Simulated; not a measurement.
Cost and result for the atomization energy of `CCB(C)O` (14 atoms, 13 bonds).

```
atom    x (Å)    y (Å)    z (Å)
  C1  -1.1047   0.8554  -1.3633
  C2  -0.0825   0.8255  -0.2344
  B3   0.2902  -0.5949   0.3489
  C4   1.2440  -0.7623   1.5838
  O5  -0.2246  -1.7334  -0.1947
  H6  -0.7619   0.2864  -2.2343
  H7  -1.3048   1.8706  -1.7132
  H8  -2.0653   0.4337  -1.0496
  H9   0.8536   1.2982  -0.5617
 H10  -0.4179   1.4566   0.5989
 H11   1.6457  -1.7736   1.6725
 H12   0.6788  -0.5557   2.5013
 H13   2.0719  -0.0482   1.5731
 H14  -0.8225  -1.5583  -0.9274
```

Total charge 0; spin multiplicity 1. The structure was optimised at the PBE0-D4/def2-TZVP level. It is one conformer, not always the lowest. Program: an electronic-structure code. All runs use 4 threads of a server CPU on a shared host. Times are those of one run each, without the atoms' runs, and a repeat can differ threefold. Electronic energies, without spin–orbit coupling; frozen cores. CCSD(T)/CBS adds CCSD(T) − MP2 in def2-TZVPP to the MP2 limit, and its time is that of the two runs behind it. T1 = 0.011.

CCSD(T)/CBS is a level of theory with its own doubt, some kJ/mol a heavy atom from the limit and from the frozen cores, so smaller differences don't rank the functionals.

| level | functions | wall time |
| --- | --- | --- |
| LDA (SPW92)/def2-TZVPP | 281 | 2.1 s |
| revPBE-D4/def2-TZVPP | 281 | 3.5 s |
| BLYP-D4/def2-TZVPP | 281 | 3.8 s |
| PBE-D4/def2-TZVPP (with forces) | 281 | 4.4 s |
| PBE0-D4/def2-TZVPP | 281 | 4.8 s |
| r2SCAN-D4/def2-TZVPP (with forces) | 281 | 8.5 s |
| B2PLYP/def2-TZVPP | 281 | 9.5 s |
| PBE-QIDH/def2-TZVPP | 281 | 9.5 s |
| CCSD(T)/def2-SVP | 115 | 13 s |
| ωB97M-V/def2-TZVPP (with forces) | 281 | 20 s |
| MP2/def2-QZVPP | 555 | 47 s |
| CCSD(T)/def2-TZVPP | 281 | 6.3 min |
| CCSD(T)/CBS(def2) | – | 7.1 min |

(1) What atomization energy does each give, and how far from CCSD(T)/CBS? (Best estimate.)

Results:

(1) The program gave:
```
                             level  atomization (kcal/mol)  difference from CCSD(T)/CBS  per bond
            LDA (SPW92)/def2-TZVPP                  1518.7                        179.0      13.8
              revPBE-D4/def2-TZVPP                  1334.2                         -5.5      -0.4
                BLYP-D4/def2-TZVPP                  1336.4                         -3.3      -0.3
   PBE-D4/def2-TZVPP (with forces)                  1364.0                         24.3       1.9
                PBE0-D4/def2-TZVPP                  1347.4                          7.7       0.6
r2SCAN-D4/def2-TZVPP (with forces)                  1346.8                          7.1       0.5
                 B2PLYP/def2-TZVPP                  1330.6                         -9.1      -0.7
               PBE-QIDH/def2-TZVPP                  1338.5                         -1.2      -0.1
                  CCSD(T)/def2-SVP                  1288.6                        -51.1      -3.9
  ωB97M-V/def2-TZVPP (with forces)                  1346.1                          6.4       0.5
                    MP2/def2-QZVPP                  1345.0                          5.3       0.4
                CCSD(T)/def2-TZVPP                  1311.9                        -27.8      -2.1
                 CCSD(T)/CBS(def2)                  1339.7                          0.0       0.0
```

At CCSD(T), def2-SVP lies −51.1 kcal/mol from the extrapolated value and def2-TZVPP −27.8 kcal/mol: correlation converges slowly with the basis, and small sets miss more of it in the bonded molecule than in its fragments. In def2-TZVPP, CCSD(T) changes the Hartree–Fock value by +290.7 kcal/mol (the triples alone add +15.2 kcal/mol) and MP2 changes it by +307.5 kcal/mol; breaking electron pairs costs correlation energy, which Hartree–Fock lacks. From PBE to PBE0 (25 % exact exchange), in def2-TZVPP and without D4, the atomization energy moves by −15.7 kcal/mol: exact exchange takes away binding that semilocal exchange gives to molecules.

Hardware for the timed runs behind this: 2 to 4 threads of Arm Neoverse V2 (where recorded). Some machines were shared, and the program was a development build.
